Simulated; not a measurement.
Values are calculated unless marked as measured or tabulated.
All-electron atom: Og in [Rn] 5f14 6d10 7s2 7p5.5 7d0.5 (fractional occupations, a model configuration). Level of theory: scalar-relativistic Kohn-Sham, MS2 meta-GGA, spin-polarised, spherical densities, finite nucleus; open shells are filled with parallel spins first (spin-orbit coupling, left out, can overturn this in heavy ions); meta-GGA in the generalised Kohn-Sham scheme; Fermi nuclear charge, rms radius 6.14 fm (estimated from 0.836 A^(1/3) + 0.57 fm) (a radial shooting solver on a logarithmic mesh with Libxc functionals).

Normalised radial functions P(r) = r R(r), r in bohr:

```
   r/bohr * 7p up (the largest magnitude, 0.723, reaches the edge; | marks zero)
0.0005125                             *
0.0007346                             *
 0.001061                             *
 0.001533                             *
 0.002198                             *
 0.003176                             |*
 0.004552                             |*
 0.006577                             | *
 0.009427                             | *
  0.01362                             |  *
  0.01968                             |   *
  0.02821                             |  *
  0.04075                             *
  0.05841                          *  |
   0.0844                         *   |
   0.1219                             |*
   0.1748                             |     *
   0.2525                             |*
    0.362                     *       |
    0.523                            *|
   0.7556                             |            *
    1.083                             |    *
    1.565            *                |
    2.243  *                          |
    3.241         *                   |
    4.645                     *       |
    6.711                           * |
    9.697                             *
     13.9                             *
    20.08                             *
    28.78                             *
    41.59                             *
```

7p up: eigenvalue -9.687 eV, 5 radial nodes at r = 0.0420, 0.119, 0.262, 0.540, 1.18 bohr, <r> = 2.62 bohr, 90 % of the charge inside 3.83 bohr.

Run time: the calculation behind this took 0.51 s of wall time on one thread (processor not recorded).
